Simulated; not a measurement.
Reactions of `[CH3][AlH][SiH3]`.

Gas-phase electronic energies from the program, PBE0-D4/def2-TZVP geometries. CCSD(T)/CBS adds triple-zeta CCSD(T) − MP2 to the extrapolated MP2 energy (def2 sets, frozen cores). This one scheme is used for every species. DFT in def2-TZVPP. B3LYP here is the variant with VWN-RPA as its local correlation; programs differ in this. For As, Br outer-core shells are correlated without core-valence functions, which leaves a few kJ/mol of doubt a bond. Scalar relativity is left out up to krypton. One conformer a species, not always the lowest.

```
                                                           reaction  HF/CBS(def2) (kJ/mol)  B3LYP-D4 (kJ/mol)
`[CH3][AlH][SiH3]` + `O[SiH](F)F` → `[CH3][AlH][O][SiH](F)F` + SiH₄                   -194               -174
              `[CH3][AlH][SiH3]` + HBr → `[SiH3]Br` + `[CH3][AlH2]`                   -103                -82
 `[CH3][AlH][SiH3]` + `O[SiH2]S` → `O[SiH2]S[SiH3]` + `[CH3][AlH2]`                    -59                -54
               `[CH3][AlH][SiH3]` + `OCS` → `COCS` + `[AlH2][SiH3]`                     61                 66
    `[CH3][AlH][SiH3]` + `O[AsH2]` → `O[AsH][SiH3]` + `[CH3][AlH2]`                    -17                -18
```

**Question.** Give the CCSD(T)/CBS values in the same order. (Best estimate.)

**Answer.** The calculation gave: -171, -85, -55, 74, -16 kJ/mol.

Largest T1 diagnostic: 0.012, for `O[AsH][SiH3]`.

Wall times of runs on species here (2 to 11 atoms): PBE0-D4/def2-TZVPP single point (14 runs), 0.45 to 6 s each; B3LYP-D4/def2-TZVPP single point (14 runs), 0.55 to 9 s each; PBE0-D4/def2-TZVP relaxation (14 runs), 2 s to 2.4 min each; PBE0-D4/def2-TZVP vibrational analysis (11 runs), 3.5 s to 1.9 min each. They ran on 2 to 4 threads of various AMD EPYC, Arm Neoverse and Intel Xeon processors (where recorded). Some hosts were shared, and the program was a development build.
